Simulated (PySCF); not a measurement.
A PySCF script (with the pyscf-properties extension) for the NMR shieldings of SMILES C1=CC=CC(=C)C(BB)=C1, C8H10B2, on a GFN2-xTB geometry:

```python
import basis_set_exchange as bse
import numpy as np
from pyscf import gto, dft
from pyscf.prop import nmr

atoms = """
B     3.254710   -0.844517    0.241486
B     2.039693   -0.114016   -0.550853
C     0.553541   -0.176262   -0.089819
C    -0.027829   -1.350402    0.261845
C    -1.394292   -1.626475    0.570293
C    -2.478137   -0.901394    0.212500
C    -2.482246    0.319083   -0.531417
C    -1.471378    1.194966   -0.669853
C    -0.149146    1.120834   -0.069406
C     0.477445    2.217645    0.365620
H     3.580138   -1.949551    0.015118
H     3.884370   -0.311096    1.075486
H     2.221701    0.524593   -1.523720
H     0.619673   -2.219354    0.302579
H    -1.569019   -2.574289    1.065823
H    -3.455292   -1.307095    0.444483
H    -3.428815    0.570721   -0.995067
H    -1.649013    2.085267   -1.262594
H     0.000778    3.183734    0.350735
H     1.467971    2.168285    0.783726
"""
names = dict.fromkeys(["B", "C", "H"], "pcSseg-1")
basis = {el: gto.basis.parse(bse.get_basis(n, elements=[el], fmt="nwchem")) for el, n in names.items()}
mol = gto.M(atom=atoms, basis=basis, charge=0, verbose=0)
mf = dft.RKS(mol, xc="PBE0")
mf.grids.level = 2
mf.grids.alignment = dft.numint.BLKSIZE   # the property module wants whole blocks of grid points
mf.conv_tol = 1e-9
mf.kernel()

calc = nmr.RKS(mf)   # GIAO
C = mf.mo_coeff
Co = C[:, mf.mo_occ > 0]
resp = mf.gen_response(singlet=True, hermi=2)
def vind(x):   # induced exchange potential for any number of trial vectors
    d = np.einsum("pi,xij,qj->xpq", C, 2 * x.reshape(-1, C.shape[1], Co.shape[1]), Co, optimize=True)
    return np.einsum("xpq,pi,qj->xij", resp(d - d.transpose(0, 2, 1)), C, Co, optimize=True).ravel()
mo1, _ = nmr.rhf.solve_mo1(calc, with_cphf=vind)
sigma = calc.kernel(mo1)
for i, s in enumerate(sigma):   # ppm
    w = np.linalg.eigvalsh((s + s.T) / 2)
    print("%2d %-2s iso %8.1f  s11 %8.1f  s22 %8.1f  s33 %8.1f" % (i, mol.atom_pure_symbol(i), w.mean(), *w))
```

**Question.** Give the expected output.

**Answer.** 
```
 0 B  iso     -4.8  s11   -124.9  s22    -24.0  s33    134.5
 1 B  iso      5.6  s11   -109.2  s22     14.6  s33    111.3
 2 C  iso     26.4  s11    -57.6  s22     -4.2  s33    140.9
 3 C  iso     42.1  s11    -58.5  s22     36.7  s33    148.1
 4 C  iso     48.6  s11    -67.0  s22     53.1  s33    159.7
 5 C  iso     45.2  s11    -72.5  s22     47.4  s33    160.7
 6 C  iso     53.3  s11    -54.0  s22     55.8  s33    158.1
 7 C  iso     44.3  s11    -40.8  s22     15.7  s33    158.0
 8 C  iso     33.2  s11    -73.8  s22     26.1  s33    147.3
 9 C  iso     59.4  s11    -24.1  s22     43.6  s33    158.8
10 H  iso     21.7  s11      9.6  s22     25.6  s33     29.9
11 H  iso     21.8  s11      9.6  s22     26.1  s33     29.8
12 H  iso     22.9  s11     13.9  s22     25.3  s33     29.5
13 H  iso     25.1  s11     21.7  s22     25.0  s33     28.6
14 H  iso     24.9  s11     21.8  s22     25.0  s33     27.9
15 H  iso     24.8  s11     22.0  s22     24.8  s33     27.7
16 H  iso     25.2  s11     22.5  s22     25.1  s33     28.0
17 H  iso     25.2  s11     20.2  s22     27.3  s33     28.0
18 H  iso     26.4  s11     24.1  s22     25.1  s33     30.1
19 H  iso     27.5  s11     24.2  s22     25.3  s33     33.1
```

These numbers come from an equivalent density-fitted implementation of the same equations, which agrees with the script to about 0.01 ppm for H and up to a few tenths of a ppm for heavy atoms, so last digits may differ.

Size and cost of the density-fitted run: 220 basis functions, 110 s wall time on 1 thread of an Arm Neoverse N1, shared host; peak memory 1.1 GiB.
